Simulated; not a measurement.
A set of 12 reactions (group exchange), with CCSD(T)/CBS values in kJ/mol:

```tsv
reaction	ΔE
`[GeH3]/[CH]=[N]/[InH2]` + `C=C` → `C=C/C=[N]\[InH2]` + GeH₄	-32.9
`[SiH3][B](Cl)[GaH2]` + CH₃OH → `[OH][GaH2]` + `CB([SiH3])Cl`	-190.4
`[SiH3][SiH]1N[SiH2]1` + `C=O` → `O=C[SiH]1N[SiH2]1` + SiH₄	-54.7
`O/C(Cl)=N/[SiH3]` + CH₄ → `C/C(Cl)=N\[SiH3]` + H₂O	7.8
`CC(F)([SiH3])Cl` + `C1C[C@@H]2C[C@@H]2C1` → `C[C@@]12CCC[C@@H]1C2` + `FC([SiH3])Cl`	10.6
`[SH][Ga]([Br])[Br]` + CH₄ → `[CH3][Ga]([SH])[Br]` + HBr	125.0
`[SiH3]C[NH][GaH2]` + `[CH3][GeH3]` → `[GaH2][CH2][GeH3]` + `NC[SiH3]`	60.2
`F[SiH2]S[SiH](F)F` + `CCCOC` → `CO[SiH2]S[SiH](F)F` + `CCCF`	47.9
`CBCCCl` + `[CH3][InH2]` → `[CH3][InH][CH2]Cl` + `CBC`	-24.6
`[SiH3]N[SiH2][GaH2]` + `C=C(C)[SiH3]` → `C=C([SiH3])C[SiH3]` + `N[SiH2][GaH2]`	74.6
`OC(Cl)[SiH2]Cl` + `[AlH2][I]` → `[AlH2][SiH2]Cl` + `OC(Cl)I`	197.9
`O=COCCO` + `C#C` → `C#CC=O` + `OCCO`	56.9
```

Gas-phase electronic energies from the program, PBE0-D4/def2-TZVP geometries. CCSD(T)/CBS is the MP2 limit (def2-TZVPP, def2-QZVPP) plus CCSD(T) − MP2 in def2-TZVPP, frozen cores. This one scheme is used for every species. Double bonds are as drawn, so ΔE can hold a change between cis and trans. DFT in def2-TZVPP. B3LYP here is the variant with VWN-RPA as its local correlation; programs differ in this. def2 core potentials past Kr. For Br, Ga, Ge, I, In outer-core shells are correlated without core-valence functions, which leaves a few kJ/mol of doubt a bond. Scalar relativity is left out up to krypton. Each species was taken in one conformer, which may not be the lowest. Close contacts that the SMILES don't draw, and that count in the energies: H···Si 1.63 Å in `[SiH3][SiH]1N[SiH2]1`.

Q: Give the mean, mean absolute and largest difference (level minus CCSD(T)/CBS, kJ/mol) for: PBE-D4, r2SCAN-D4, PBE0-D4, ωB97X-V, ωB97M-V, B2PLYP, r2SCAN, B3LYP, HF/def2-TZVPP, MP2/def2-TZVPP, SCS-MP2/def2-TZVPP, CCSD(T)/def2-TZVPP, SCS-MP2/def2-QZVPP, CCSD/CBS(def2). (An estimate is asked.)

A: Computed: 
```tsv
level	mean	mean absolute	largest
PBE-D4	-0.3	7.5	-21.5
r2SCAN-D4	0.9	5.6	18.0
PBE0-D4	0.9	5.6	11.6
ωB97X-V	1.1	4.9	14.4
ωB97M-V	2.1	4.3	12.2
B2PLYP	0.3	4.2	11.9
r2SCAN	0.9	5.7	18.8
B3LYP	-0.1	5.3	14.6
HF/def2-TZVPP	3.9	9.7	22.2
MP2/def2-TZVPP	-0.3	4.4	-14.9
SCS-MP2/def2-TZVPP	-0.1	3.9	-11.1
CCSD(T)/def2-TZVPP	1.0	1.9	6.6
SCS-MP2/def2-QZVPP	-0.9	3.5	-12.5
CCSD/CBS(def2)	0.3	1.3	3.5
```

The largest T1 diagnostic in the set is 0.017, for `C=C/C=[N]\[InH2]` (customary mark 0.02).

CCSD(T)/CBS is a level of theory with its own doubt, and the functionals carry their triple-zeta basis error, so these figures describe this set and don't rank the functionals.

Wall-clock times of runs on species here (2 to 19 atoms): PBE-D4/def2-TZVPP single point (47 runs), 0.25 to 9.5 s each on 2 to 4 threads, plus one NVIDIA H100 GPU for 3 of the runs; CCSD(T)/def2-QZVPP single point (12 runs), 1.4 to 87 s each on 2 to 4 threads, plus one NVIDIA H100 GPU for 3 of the runs; MP2/def2-QZVPP single point (35 runs), 4 to 53 s each on 2 to 4 threads, plus one NVIDIA H100 GPU for 3 of the runs; PBE0-D4/def2-TZVP vibrational analysis (42 runs), 0.8 s to 7.9 min each on 2 to 4 threads, plus one NVIDIA H100 GPU for one of the runs. They ran on various AMD EPYC, Arm Neoverse and Intel Xeon processors (where recorded). Some hosts and some GPUs were shared with other jobs. The program was a development build.
